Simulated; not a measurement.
The radium ion Ra14+, 74 electrons, occupied as [Xe] 4f14 5d6. Method: Dirac Kohn-Sham, LB94 model potential, spin-unpolarised, spherical densities, finite nucleus; open shells fill j = l - 1/2 first; Fermi nuclear charge, rms radius 5.7211 fm; computed with a radial shooting solver on a logarithmic mesh with Libxc functionals.

Radial electron density D(r) = 4 pi r^2 rho(r):

```
   r/bohr * D(r) (the largest magnitude, 168, reaches the edge; | marks zero)
0.0005693 |  *
0.0007472 |   *
0.0009808 |     *
 0.001287 |       *
 0.001676 |           *
   0.0022 |               *
 0.002888 |                     *
 0.003791 |                           *
 0.004976 |                                  *
 0.006531 |                                       *
 0.008573 |                                          *
  0.01125 |                                          *
  0.01465 |                                       *
  0.01923 |                                     *
  0.02525 |                                        *
  0.03314 |                                                *
  0.04349 |                                                      *
  0.05709 |                                                  *
  0.07494 |                                           *
  0.09836 |                                               *
   0.1281 |                                                    *
   0.1681 |                                         *
   0.2207 |                               *
   0.2896 |                                   *
   0.3802 |                               *
    0.499 |                *
    0.655 |          *
   0.8597 |       *
    1.119 |  *
    1.469 |*
    1.929 *
    2.532 *
```

D(r) has 4 maxima, at r = 0.00959, 0.0449, 0.125, 0.314 bohr, and minima at 0.0192, 0.0793, 0.224 bohr, inside which lie 2.06, 10.95, 30.20 electrons.

The run behind this needed 0.24 s on one thread (processor not recorded).
